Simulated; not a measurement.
A structure relaxed at PBE0-D4/def2-TZVP, charge 0, multiplicity 1:

Cartesian coordinates in Å:
```
C -1.401 0.547 -1.138
C -0.223 0.570 -0.538
F 0.764 1.345 -1.047
Si 0.270 -0.375 1.004
S 1.844 -1.764 0.625
H -1.601 1.134 -2.028
H -2.193 -0.074 -0.739
H 0.679 0.601 2.045
H -0.895 -1.178 1.440
H 2.755 -0.807 0.376
```

(1) Give its formula and SMILES.

(2) Summarise the bond lengths by kind.

## Answers

(1) C2H5FSSi, `C=C(F)[SiH2]S`.

(2) 1 × C–C 1.323 Å; 2 × C–H 1.082 to 1.085 Å; 1 × C–F 1.355 Å; 1 × C–Si 1.874 Å; 1 × S–Si 2.133 Å; 2 × H–Si 1.481 to 1.484 Å; 1 × H–S 1.344 Å.

All numbers were calculated with an electronic-structure code.

Wall-clock time of a run on this molecule: PBE0-D4/def2-TZVP vibrational analysis, 54 s. It ran on 4 threads of AMD EPYC 9R45. Shared host; development build.
